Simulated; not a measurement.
Reactions of `FC[SiH2][SiH2]F`.

Isolated molecules relaxed with PBE0-D4/def2-TZVP; ΔE leaves out vibrations. CBS: MP2 limit from def2 TZ/QZ plus the TZ coupled-cluster correction, frozen cores. This one scheme is used for every species. Functionals use def2-TZVPP. Elements past krypton have def2 core potentials. For Ge, I, Sn outer-core shells are correlated without core-valence functions, which leaves a few kJ/mol of doubt a bond. Scalar relativity is left out up to krypton. Each species was taken in one conformer, which may not be the lowest. Close contacts that the SMILES don't draw, and that count in the energies: Al···F 2.00 Å in `FC[S][AlH2]`.

```csv
reaction,CCSD/CBS(def2) (eV),ωB97M-V (eV),MP2/CBS(def2) (eV),CCSD(T)/CBS(def2) (eV)
`FC[SiH2][SiH2]F` + `Cl[CH2][GeH3]` → `F[SiH2][SiH3]` + `FC[CH](Cl)[GeH3]`,0.01,0.03,-0.01,0.00
`FC[SiH2][SiH2]F` + `OB(O)CI` → `FC[SiH2]CI` + `OB(O)[SiH2]F`,0.18,0.16,0.13,0.17
`FC[SiH2][SiH2]F` + `[SiH3][NH][SnH3]` → `FC[SiH2][SnH3]` + `F[SiH2]N[SiH3]`,-1.19,-1.24,-1.24,-1.18
`FC[SiH2][SiH2]F` + `O[SiH](O)F` → `O[SiH](F)O[SiH2]F` + `FC[SiH3]`,-1.46,-1.44,-1.49,-1.43
`FC[SiH2][SiH2]F` + `SS` → `F[SiH2]SS` + `FC[SiH3]`,-0.74,-0.79,-0.88,-0.76
`FC[SiH2][SiH2]F` + `[AlH2][SH]` → `FC[S][AlH2]` + `F[SiH2][SiH3]`,0.21,0.18,0.16,0.18
`FC[SiH2][SiH2]F` + dimethyl ether → `COC[SiH2]F` + `FC[SiH3]`,0.11,0.07,0.07,0.11
`FC[SiH2][SiH2]F` + `CN([SiH3])[SiH2]O` → `CN([SiH3])[SiH2]F` + `O[SiH2][SiH2]CF`,-0.05,-0.05,-0.05,-0.05
`FC[SiH2][SiH2]F` + `C[SiH2]OB[SiH3]` → `C[SiH2][SiH2][SiH2]F` + `FCOB[SiH3]`,1.22,1.17,1.27,1.17
`FC[SiH2][SiH2]F` + `BNC` → `BN(C)[SiH2]F` + `FC[SiH3]`,-0.67,-0.68,-0.76,-0.67
```

Largest T1 diagnostic: 0.014, for `FCOB[SiH3]`.

Wall-clock times of runs on species here (4 to 14 atoms): PBE0-D4/def2-TZVPP single point (27 runs), 0.65 to 10 s each on 2 to 4 threads, plus one NVIDIA H100 GPU for 2 of the runs; PBE0-D4/def2-TZVP vibrational analysis (18 runs), 11 s to 3.8 min each on 2 to 4 threads, plus one NVIDIA H100 GPU for one of the runs. They ran on various AMD EPYC, Arm Neoverse and Intel Xeon processors (where recorded). Some hosts and some GPUs were shared, and the program was a development build.
